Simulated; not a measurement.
The gradient vanishes at this geometry of CH3Te (charge +1), reached from a start meant as [CH3Te]+ (point group Cs).

```xyz
5

C      2.0918     0.4020    -0.1358
Te     0.1086    -0.2579     0.0961
H     -0.9710    -1.1486    -0.9182
H     -0.9855    -0.2785     1.4342
H     -0.2439     1.2829    -0.4763
```
Charge +1, spin multiplicity 1.

A frequency calculation with PBE/def2-TZVP with def2 ECPs, restricted follows. What does it show?

Minimum. Harmonic wavenumbers (cm⁻¹): 192, 242, 510, 514, 704, 891, 1713, 1802, 2041. Another start of this set ends 158.3 kcal/mol lower at this level (the intended structure, bonds C1–Te2, C1–H3, C1–H4, C1–H5; Cs).
